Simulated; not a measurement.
Basis sets compared for Be(iPr)2 (C₆H₁₄Be). Charge 0, multiplicity 1. Geometry PBE-D4/def2-SVP. The program on 4 threads of Intel Xeon 6975P-C on a shared host; times are rough, and most runs start from earlier orbitals.

```xyz
21

Be   -0.0057   -0.0033    0.0019
C    -0.8370   -0.0691   -1.4780
C    -0.0447    0.5713   -2.6372
C    -2.2630    0.5147   -1.3929
C     0.8305    0.0662    1.4790
C     2.2600   -0.5078    1.3855
C     0.0505   -0.5777    2.6445
H    -0.9390   -1.1595   -1.7093
H     0.9613    0.1192   -2.7684
H     0.1067    1.6617   -2.4804
H    -0.5773    0.4655   -3.6106
H    -2.8115    0.4090   -2.3574
H    -2.8812    0.0208   -0.6135
H    -2.2504    1.6015   -1.1577
H     0.9266    1.1577    1.7083
H     2.8693   -0.0119    0.6002
H     2.2534   -1.5952    1.1537
H     2.8145   -0.3951    2.3457
H     0.5891   -0.4663    3.6139
H    -0.9577   -0.1323    2.7818
H    -0.0942   -1.6694    2.4907
```

Another isomer (singlet) lies 0.58 eV lower at PBE0-D4/def2-TZVP; other spin states weren't run for this one.

Binding counts from free atoms (Be singlet, C triplet, H doublet) in the same basis, without a counterpoise term.

```csv
level,functions,energy (Eh),HOMO (eV),LUMO (eV),binding per atom (eV),wall time
HF/STO-3G,49,-247.0356,-8.79,6.87,3.84,0.15 s
PBE-D4/def2-SVP,163,-251.2464,-5.70,-0.61,4.08,0.95 s
PBE0-D4/def2-SVP,163,-251.3065,-7.01,0.19,4.04,1.2 s
```

Question: Estimate the rows for HF/def2-TZVP, PBE-D4/def2-TZVP (with forces), PBE0-D4/def2-TZVP.

Answer: 
| level | functions | energy (Eh) | HOMO (eV) | LUMO (eV) | binding per atom (eV) | wall time |
| --- | --- | --- | --- | --- | --- | --- |
| HF/def2-TZVP | 289 | -250.0625 | -10.06 | 1.82 | 3.03 | 1.6 s |
| PBE-D4/def2-TZVP (with forces) | 289 | -251.5179 | -5.73 | -0.69 | 4.04 | 2.2 s |
| PBE0-D4/def2-TZVP | 289 | -251.5700 | -6.98 | 0.09 | 4.00 | 2.8 s |
